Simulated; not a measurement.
Someone proposes this structure and relaxes it. MoH6, start shape: trigonal prismatic.

```xyz
7

Mo     0.0000     0.0000     0.0000
H      1.3525     0.0000     1.1757
H     -0.6763     1.1713     1.1757
H     -0.6763    -1.1713     1.1757
H      1.3525     0.0000    -1.1757
H     -0.6763     1.1713    -1.1757
H     -0.6763    -1.1713    -1.1757
```
Charge 0, spin multiplicity 1.

Question: Does this structure survive relaxation with Hartree-Fock/def2-TZVP with def2 ECPs, restricted as run, and what comes out?

Answer: After 5 energy evaluations the energy has fallen by 10.2 kcal/mol and the intended bonds are there, in a shape that is trigonal prismatic. The end point (D3h): saddle of order 3, 1075i, 462i, 462i cm⁻¹. The lowest imaginary mode moves all six H atoms about equally. The symmetry of the start probably held the run here.
Displaced along the imaginary mode, the structure relaxes by a further 33.2 kcal/mol and now the bonds are those of the previous point, in a shape that is six-coordinate with largest angles of 117° and 117° (now against before: H–Mo 1.62/1.69 against 1.70 Å; sorted bond angles differing by up to 29°). The end point (C3v): minimum.

Final distances Mo1–H2 1.694 Å, Mo1–H3 1.694 Å, Mo1–H4 1.694 Å, Mo1–H5 1.622 Å, Mo1–H6 1.622 Å, Mo1–H7 1.622 Å; angles at Mo1 61, 61, 61, 66, 66, 66, 116, 116, 116, 117, 117, 117, 117, 117, 117°.

Another start of this set ends 2.99 kcal/mol lower at this level (six-coordinate with largest angles of 166° and 163°, with four of the hydrogens paired as two H₂ ligands, shortest H–H 0.78 Å; C1). Bonds are judged by distance (1.2 times the sum of covalent radii, 1.32 for bridging hydrogen, 1.5 where pieces are held stiffly; atoms across a flat four-ring of two O, N, S or halogen bridges, and doubly bridged s-block atoms, are not joined).
